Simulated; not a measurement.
Reactions of C2H7Ga, SMILES `[CH3][GaH][CH3]`.

Computed with an electronic-structure code on PBE0-D4/def2-TZVP structures; ΔE is electronic, products minus reactants. CCSD(T)/CBS is the MP2 limit (def2-TZVPP, def2-QZVPP) plus CCSD(T) − MP2 in def2-TZVPP, frozen cores. This one scheme is used for every species. DFT in def2-TZVPP. For Ga, Ge, Se outer-core shells are correlated without core-valence functions, which leaves a few kJ/mol of doubt a bond. Scalar relativity is left out up to krypton. One conformer a species, not always the lowest.

```json
{"reaction": "`[CH3][GaH][CH3]` + `B1CN1` → `CN1BC1` + `[CH3][GaH2]`", "CCSD(T)/CBS(def2) (kJ/mol)": "51"}
{"reaction": "`[CH3][GaH][CH3]` + `NCF` → `[CH3][GaH][NH]CF` + CH₄", "CCSD(T)/CBS(def2) (kJ/mol)": "-72"}
{"reaction": "`[CH3][GaH][CH3]` + `BCB(B)F` → `[BH2][GaH][CH3]` + `BCB(C)F`", "CCSD(T)/CBS(def2) (kJ/mol)": "-31"}
{"reaction": "`[CH3][GaH][CH3]` + `N[SiH](Cl)[GeH2][F]` → `[CH3][GaH][GeH2][F]` + `C[SiH](N)Cl`", "CCSD(T)/CBS(def2) (kJ/mol)": "-47"}
{"reaction": "`[CH3][GaH][CH3]` + `N=C[SiH3]` → `[CH3][GaH]/[N]=C\\[SiH3]` + CH₄", "CCSD(T)/CBS(def2) (kJ/mol)": "-52"}
{"reaction": "`[CH3][GaH][CH3]` + `C[SeH]` → `[CH3][GaH][Se]C` + CH₄", "CCSD(T)/CBS(def2) (kJ/mol)": "?"}
{"reaction": "`[CH3][GaH][CH3]` + `C#COC=O` → `[CH3][GaH][CH]=O` + `C#COC`", "CCSD(T)/CBS(def2) (kJ/mol)": "?"}
{"reaction": "`[CH3][GaH][CH3]` + `NC[SiH2]O` → `CO[SiH2]CN` + `[CH3][GaH2]`", "CCSD(T)/CBS(def2) (kJ/mol)": "97"}
{"reaction": "`[CH3][GaH][CH3]` + `NB(S)O[SiH3]` → `[CH3][GaH][NH2]` + `CB(S)O[SiH3]`", "CCSD(T)/CBS(def2) (kJ/mol)": "?"}
{"reaction": "`[CH3][GaH][CH3]` + `[SiH3]B1NC1[SeH]` → `[CH3][Ga]([CH3])[SeH]` + `[SiH3]B1CN1`", "CCSD(T)/CBS(def2) (kJ/mol)": "-158"}
```

(1) Fill in the missing values. (An estimate is asked.)

Largest T1 diagnostic: 0.016, for `C#COC=O`.

## Answers

(1) Computed: `[CH3][GaH][CH3]` + `C[SeH]` → `[CH3][GaH][Se]C` + CH₄: -133.7 kJ/mol; `[CH3][GaH][CH3]` + `C#COC=O` → `[CH3][GaH][CH]=O` + `C#COC`: +108.4 kJ/mol; `[CH3][GaH][CH3]` + `NB(S)O[SiH3]` → `[CH3][GaH][NH2]` + `CB(S)O[SiH3]`: +25.9 kJ/mol.

Wall-clock times of runs on species here (5 to 14 atoms): PBE0-D4/def2-TZVPP single point (28 runs), 0.25 to 5.5 s each on 2 to 4 threads, plus one NVIDIA H100 GPU for one of the runs; PBE0-D4/def2-TZVP vibrational analysis (20 runs), 1.7 s to 3.7 min each on 2 to 4 threads, plus one NVIDIA H100 GPU for 2 of the runs. They ran on various AMD EPYC, Arm Neoverse and Intel Xeon processors (where recorded). Some hosts and some GPUs were shared, and the program was a development build.
